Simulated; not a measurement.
Values are calculated unless marked as measured or tabulated.
The potassium ion K3+, 16 electrons, occupied as [He] 2s2 2p4 3s2 3p6 (not the ground configuration). Level of theory: scalar-relativistic Kohn-Sham, SCAN, spin-polarised, spherical densities, finite nucleus; open shells are filled with parallel spins first; meta-GGA in the generalised Kohn-Sham scheme; Fermi nuclear charge, rms radius 3.4349 fm (a radial shooting solver on a logarithmic mesh with Libxc functionals).

Unscreened Slater integrals over Kohn-Sham orbitals (hartree). They are taken over the spin-up orbitals.

| integral | value |
|---|---|
| F0(3p,3p) | 0.77549 |
| F2(3p,3p) | 0.39296 |
| F0(3p,3s) | 0.79177 |
| G1(3p,3s) | 0.52901 |
| F0(3p,2p) | 1.0466 |
| F2(3p,2p) | 0.20902 |
| G0(3p,2p) | 0.081055 |
| G2(3p,2p) | 0.084802 |
| F0(3s,3s) | 0.80958 |
| F0(3s,2p) | 1.0717 |
| G1(3s,2p) | 0.087484 |
| F0(2p,2p) | 2.7635 |
| F2(2p,2p) | 1.3026 |

Derived for the open shells (J is the average intra-shell exchange parameter used in DFT+U). 2p: J = F2/5 = 0.2605 hartree; in LS coupling 1D lies 6 F2/25 = 0.3126 hartree above 3P.

Timing: the calculation behind this took 0.17 s (wall time) on one thread (processor not recorded).
